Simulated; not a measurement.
Harmonic frequencies (cm⁻¹) at PBE0-D4/def2-TZVP from the program: 140, 153, 159, 203, 222, 262, 282, 474, 576, 711, 767, 801, 817, 915, 1284, 1440, 1443, 2698, 3058, 3143, 3157.

Each molecule was computed in one conformer, which needn't be the lowest.

**Question.** Which molecule is it?
A. `N[Si](O)(Cl)Br`
B. `C[Si](F)(S)Cl`
C. `CO[SiH](N)F`
D. `CS[SiH](F)Cl`

**Answer.** B.

Wall-clock times of runs on species here: PBE0-D4/def2-TZVP vibrational analysis (4 runs), 64 s to 3.5 min each. They ran on 2 to 4 threads of AMD EPYC 7R13 or Arm Neoverse V1 (where recorded), plus one NVIDIA H100 GPU for one of the runs. Some shared hosts and GPUs; development build.
